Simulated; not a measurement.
Question: The mean radii <r> (bohr) of the occupied orbitals of an atom or ion are listed with their occupations. Calculated with a radial shooting solver on a logarithmic mesh with Libxc functionals: scalar-relativistic Kohn-Sham, PBE, spin-polarised, spherical densities, finite nucleus; Fermi nuclear charge, rms radius of each element as measured or else 0.836 A^(1/3) + 0.57 fm.

orbital  occ.      <r>
1s down     1  0.01051
1s up       1  0.01051
2s up       1  0.04408
2s down     1  0.04408
2p up       3  0.04359
2p down     3  0.04359
3s up       1   0.1147
3s down     1   0.1147
3p up       3   0.1231
3p down     3   0.1231
3d up       5   0.1133
3d down     5   0.1133
4s up       1   0.2449
4s down     1   0.2449
4p up       3   0.2720
4p down     3   0.2720
4d up       5   0.2808
4d down     5   0.2808
4f up       7   0.2679
4f down     7   0.2679
5s up       1   0.4875
5s down     1   0.4875
5p up       3   0.5601
5p down     3   0.5601
5d up       5   0.6369
5d down     5   0.6367
6s up       1    1.027
6s down     1    1.023
6p up       3    1.299
6p down     3    1.289
5f up       7   0.8036
5f down     7   0.7991
7s up       1    2.736
7s down     1    2.868
6d up       5    2.061
6d down     1    2.152

Name the element and its charge. Open shells, if any, are filled with parallel spins first.

Answer: Z = 108, hassium, charge 0: Hs in [Rn] 5f14 6d6 7s2. The 1s radius gives Z: for a bare nucleus <r> = (2 gamma + 1)/(2Z) with gamma = sqrt(1 - (Z/c)^2), 0.01033 bohr for Z = 108, and screening makes it slightly larger (0.01051 here). The occupations add up to 108, and the charge is Z minus that.

The calculation behind this needed 3.8 s (wall time) on one thread (processor not recorded).
